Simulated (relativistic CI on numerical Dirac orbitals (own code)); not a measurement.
# Energy levels of Ts110+

Computed by Dirac-Coulomb-Breit CI, KLI orbitals optimised for each configuration, model QED, unscaled Slater integrals (own radial code, finite nucleus).

Configurations in the expansion (outside the closed core 1s2): 2s2 2p3, 2s 2p4, 2p5, 2s2 2p2 3s, 2s2 2p2 3p, 2s2 2p2 3d, 2p4 3s, 2s 2p3 3s, 2p4 3p, 2s2 2p2 4s, 2s2 2p 3s2, 2s2 2p2 4p, 2p4 3d, 2s 2p3 3p, 2s2 2p2 4d, 2s2 2p2 4f, 2s2 2p 3s 3p, 2s 2p3 3d, 2s2 2p 3s 3d, 2s2 2p2 5s, 2s2 2p2 5p, 2s2 2p 3p2, 2s2 2p2 5d, 2s2 2p2 5f, 2s2 2p2 5g, 2s2 2p 3p 3d, 2s2 2p 3d2, 2s 2p2 3s2, 2s 2p3 4s, 2s 2p2 3s 3p, 2s 2p3 4p, 2s 2p3 4d, 2s 2p3 4f, 2s 2p2 3s 3d, 2s 2p2 3p2, 2s 2p2 3p 3d. Levels of other configurations are missing.

| No. | Configuration | Term | J | E (eV) | % | Next component (%) | Landé g | Lifetime (s) |
| --- | --- | --- | --- | --- | --- | --- | --- | --- |
| 41 | 2s 2p3 3p | 2D | 3/2 | 35541.4 | 37 | 20 4F | 0.919 | 1.91e-16 |
| 42 | 2s2 2p2 5s | 4P | 1/2 | 36625.7 | 45 | 33 2S | 1.981 | 9.33e-16 |
| 43 | 2s2 2p2 5p | 2P° | 1/2 | 36658.5 | 48 | 37 4D° | 0.645 | 1.15e-15 |
| 44 | 2s2 2p2 5p | 2P° | 3/2 | 37522.1 | 37 | 19 4D° | 1.319 | 4.83e-15 |
| 45 | 2s2 2p2 5d | 2D | 3/2 | 37548.6 | 44 | 31 4F | 0.785 | 1.23e-15 |
| 46 | 2s2 2p2 5d | 2D | 5/2 | 37723.4 | 38 | 17 4D | 1.186 | 4.43e-16 |
| 47 | 2s2 2p2 5f | 2F° | 5/2 | 37733.3 | 43 | 29 4G° | 0.843 | 8.26e-16 |
| 48 | 2s2 2p2 5f | 2F° | 7/2 | 37811.8 | 39 | 17 2G° | 1.130 | 8.62e-16 |
| 49 | 2s2 2p2 5g | 2G | 7/2 | 37812.9 | 42 | 27 4H | 0.875 | 1.45e-15 |
| 50 | 2s2 2p2 5g | 2G | 9/2 | 37858.3 | 39 | 17 4F | 1.098 | 1.50e-15 |
| 51 | 2s2 2p2 3p | 4D° | 5/2 | 39082.0 | 49 | 37 4P° | 1.373 | 3.25e-15 |
| 52 | 2s2 2p2 3p | 2F° | 7/2 | 39082.9 | 66 | 34 4D° | 1.157 | 3.29e-15 |
| 53 | 2s2 2p2 3p | 2P° | 1/2 | 39085.5 | 38 | 29 4P° | 1.528 | 3.26e-15 |
| 54 | 2s2 2p2 3p | 2D° | 3/2 | 39085.7 | 51 | 35 2P° | 1.017 | 3.27e-15 |
| 55 | 2s2 2p2 3p | 4S° | 3/2 | 39143.6 | 37 | 30 2D° | 1.412 | 3.26e-15 |
| 56 | 2s2 2p2 3p | 2D° | 5/2 | 39144.0 | 68 | 14 2F° | 1.113 | 3.26e-15 |
| 57 | 2s2 2p2 3p | 2P° | 1/2 | 39200.2 | 87 | 9 4D° | 0.500 | 2.84e-15 |
| 58 | 2s2 2p2 3d | 2F | 5/2 | 39253.0 | 45 | 44 4F | 0.892 | 7.38e-16 |
| 59 | 2s2 2p2 3d | 4F | 3/2 | 39260.3 | 42 | 27 2P | 0.923 | 1.88e-16 |
| 60 | 2s2 2p2 3d | 2G | 7/2 | 39263.5 | 59 | 25 2F | 0.931 | 1.37e-15 |
| 61 | 2s2 2p2 3d | 4D | 1/2 | 39279.6 | 69 | 18 2P | 0.458 | 2.23e-16 |
| 62 | 2s2 2p2 3d | 2D | 5/2 | 39283.7 | 39 | 26 2F | 1.077 | 6.27e-17 |
| 63 | 2s2 2p2 3d | 2D | 3/2 | 39289.1 | 49 | 23 2P | 1.006 | 6.99e-17 |
| 64 | 2s2 2p2 3d | 2P | 1/2 | 39312.2 | 39 | 26 2S | 1.216 | 7.17e-17 |
| 65 | 2s 2p3 3p | 4D | 7/2 | 39575.5 | 52 | 23 6P | 1.350 | 3.52e-15 |
| 66 | 2s 2p3 3p | 2P | 3/2 | 39603.1 | 33 | 28 4P | 1.415 | 9.95e-16 |
| 67 | 2s 2p3 3p | 4P | 5/2 | 39637.0 | 40 | 29 2D | 1.344 | 1.12e-15 |
| 68 | 2s 2p3 3p | 2P | 1/2 | 39652.8 | 42 | 25 4P | 1.259 | 6.07e-16 |
| 69 | 2s 2p3 3d | 4D° | 5/2 | 39750.1 | 29 | 19 2D° | 1.161 | 6.73e-16 |
| 70 | 2s 2p3 3d | 2F° | 7/2 | 39757.4 | 30 | 21 4F° | 1.126 | 1.07e-15 |

Energies count from the lowest computed level; ° marks odd parity; lifetimes are radiative, by E1, M1, E2, M2 decay to levels of this space only.

The mean weight of the leading LS term, summed over parents, in these 30 levels is 46 %, and that of the leading jj configuration (from the same eigenvectors) 100 %, so jj coupling describes them better and the LS labels are nominal.

At this charge energies of transitions that change n are usually good to better than 1 %, and those within a shell (Δn = 0) to a few per cent.

LS names give the leading component of a level, which can be under half, so a name can repeat, a term be missing and a line seem to break the LS rules.

Timing: the calculation behind this took 1.7 s (wall time) on one thread (processor not recorded).
